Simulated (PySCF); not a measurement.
**Dipole moment and polarisability of `C=C[SiH2][Si@@H]([GeH3])Br`**

C2H9BrGeSi2.
Cartesian coordinates in Å at the PBE0-D3(BJ)/def2-SVP level; atoms count from 1:
```
atom  x, y, z in Å
C1     0.6211    0.7754   -2.2007
C2     0.7744    0.8652   -0.8741
Si3    2.0686   -0.0919    0.0805
Si4    1.0007   -1.8989    1.1599
Ge5   -1.3417   -1.8855    0.7180
Br6    1.8095   -3.8258    0.3230
H7     1.2805    0.1549   -2.8181
H8    -0.1683    1.3190   -2.7315
H9     0.0801    1.5040   -0.3114
H10    3.0997   -0.6307   -0.8567
H11    2.7186    0.7789    1.1095
H12    1.2609   -1.9268    2.6324
H13   -1.9584   -0.5521    1.1867
H14   -2.0404   -3.0440    1.4501
H15   -1.5649   -2.0310   -0.7962
```

Level: wB97X-D/def2-SVPD (PySCF), static field, nuclei fixed, core orbitals frozen in the response. The polarisability tensor in these axes (au):

```
x   140.73  -2.94   0.03
y    -2.94 141.87 -10.78
z     0.03 -10.78 130.67
```

**Question.** What are the eigenvalues, a third of the trace, and Δα (Δα² = ½Σ(αi − αj)² over the three pairs)?

**Answer.** Principal values 123.98, 140.10 and 149.18 au; mean 137.75 au = 20.41 Å³ = 22.71 × 10⁻⁴⁰ C²·m²/J; Δα = 22.11 au (16 % of the mean).

**Question.** What is the dipole moment, and where does it point?

**Answer.** (-0.81, 1.95, -0.24) D, 2.12 D in size, pointing from the negative to the positive side. Measured along this direction, the outermost atoms are Br6 at the negative end and H8 at the positive end.

**Question.** Find the Langevin capture rate constant for H3O+ (19.018 u) meeting this molecule (241.864 u), k = 2.342 × 10⁻⁹ cm³/s × √(α in Å³ / reduced mass in u).

**Answer.** The reduced mass is 17.63 u, so k = 2.52 × 10⁻⁹ cm³/s. The formula leaves out the permanent dipole, which adds to the capture rate.

**Question.** Molar refractivity from α?

**Answer.** Lorentz–Lorenz: R = (4π/3)N_A α = 2.5225 cm³/(mol·Å³) × 20.41 Å³ = 51.5 cm³/mol, in the limit of long wavelengths.

**Question.** What are the principal values of the traceless quadrupole moment, Θ = ½Σq(3rr − r²1), about the centre of nuclear charge?

**Answer.** -2.79, -1.34, 4.14 D·Å. The values depend on the origin, since the dipole doesn't vanish. The electronic extent ⟨r²⟩ about the same centre is 2425 bohr², a root-mean-square distance of 2.42 Å for the 116 electrons.

**Question.** What would n − 1 = 2πNα be for an ideal gas of these molecules at 350 K and 1 atm, electronic part alone?

**Answer.** N = p/kT = 2.0968 × 10¹⁹ cm⁻³, so n − 1 = 2π × N × 20.41 × 10⁻²⁴ cm³ = 2689 × 10⁻⁶ at long wavelengths, for an ideal gas.

The structure is a single PBE0-D3(BJ)/def2-SVP conformer in the gas phase; no vibrational or solvent corrections. The calculation is non-relativistic, for germanium and bromine too.

These values come from a run that also computed excited states and ΔSCF ions. Hardware: one thread of an Arm Neoverse V1, shared host. Cost: 5.5 min wall.
